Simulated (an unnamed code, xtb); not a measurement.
**Ranking isomers of CH6BFMgSi**

5 gas-phase structures of CH6BFMgSi, found in a search over its isomers (lower ones may exist). Each was relaxed with GFN2-xTB:

A. `[F][Mg][BH]C[SiH3]`, a singlet
B. `BC[Si@H](F)[MgH]`, a singlet
C. a singlet given by its coordinates
D. a singlet given by its coordinates
E. `BC[SiH2][Mg][F]`, a singlet

C (Å):

```xyz
11

C     0.6342    1.0175   -1.1873
B     1.6561    1.4187   -0.1651
F     0.0185   -1.9496    0.8812
Mg    0.5407   -0.3990    0.4148
Si    3.4726    0.6471   -0.2269
H     0.8875    0.3951   -2.0447
H    -0.2683    1.6003   -1.3636
H     1.3833    2.3099    0.5705
H     4.5051    1.6131   -0.6481
H     3.6196   -0.4979   -1.1681
H     3.9691    0.1270    1.0779
```

Close contacts (Å): C1–B2 1.50, C1–Mg4 2.14, B2–Mg4 2.21, B2–Si5 1.97, F3–Mg4 1.70, Mg4–Si5 3.18, C1–H6 1.09, C1–H7 1.09, B2–H8 1.19, Si5–H9 1.48, Si5–H10 1.49, Si5–H11 1.49.

D (Å):

| atom | x (Å) | y (Å) | z (Å) |
| --- | --- | --- | --- |
| C | 0.3899 | 0.8354 | 1.8456 |
| B | -0.6874 | 1.7994 | 2.2077 |
| F | -0.4755 | 0.5469 | -0.7466 |
| Mg | 0.0432 | 2.2310 | 0.0440 |
| Si | 0.1312 | -0.4863 | 0.6031 |
| H | -1.7441 | 1.7815 | 1.6274 |
| H | -0.5383 | 2.5796 | 3.0842 |
| H | 1.2575 | 0.7355 | 2.4968 |
| H | 0.3497 | 3.5251 | -0.7912 |
| H | -1.0075 | -1.4046 | 0.6164 |
| H | 1.2594 | -1.0822 | -0.1257 |

Close contacts (Å): C1–B2 1.49, C1–Mg4 2.31, C1–Si5 1.83, B2–Mg4 2.32, F3–Mg4 1.93, F3–Si5 1.80, Mg4–Si5 2.78, C1–H8 1.09, B2–H6 1.21, B2–H7 1.18, Mg4–H6 2.43, Mg4–H9 1.57, Si5–H10 1.46, Si5–H11 1.47.

Task: Estimate their order in r2SCAN-D4/def2-SVP//GFN2-xTB energy at these geometries, lowest first.

Result: Calculated order at r2SCAN-D4/def2-SVP//GFN2-xTB: C (0.0), D (0.0), E (4.2), A (21.4), B (27.9) kcal/mol. Less than 1 kcal/mol parts C and D, so the order within that pair means little.

Energies above the lowest of each column, in kcal/mol:

```
structure  GFN2-xTB  HF/STO-3G  r2SCAN-D4/def2-SVP//GFN2-xTB
        C      14.0        7.5                           0.0
        D       0.0        0.0                           0.0
        E       0.9        8.9                           4.2
        A      12.1       27.7                          21.4
        B      12.2       43.6                          27.9
```

r2SCAN-D4/def2-SVP//GFN2-xTB has C and D within 1 kcal/mol of each other at the bottom, and every level picks one of them. Some further structures that were screened fall inside this span and aren't listed. Flexible structures stand in one conformer each, not always the lowest. No reliable frequencies are at hand for these structures.

Over these structures GFN2-xTB departs from r2SCAN-D4/def2-SVP//GFN2-xTB by 7.9 kcal/mol on average once a common shift is removed. The r2SCAN-D4/def2-SVP//GFN2-xTB energy: about 2.3 s on a shared host (unnamed code, xtb 6.7.1).

Hardware for the timed runs behind this: 2 threads of Arm Neoverse V1. The machines were shared, and the unnamed code was a development build.
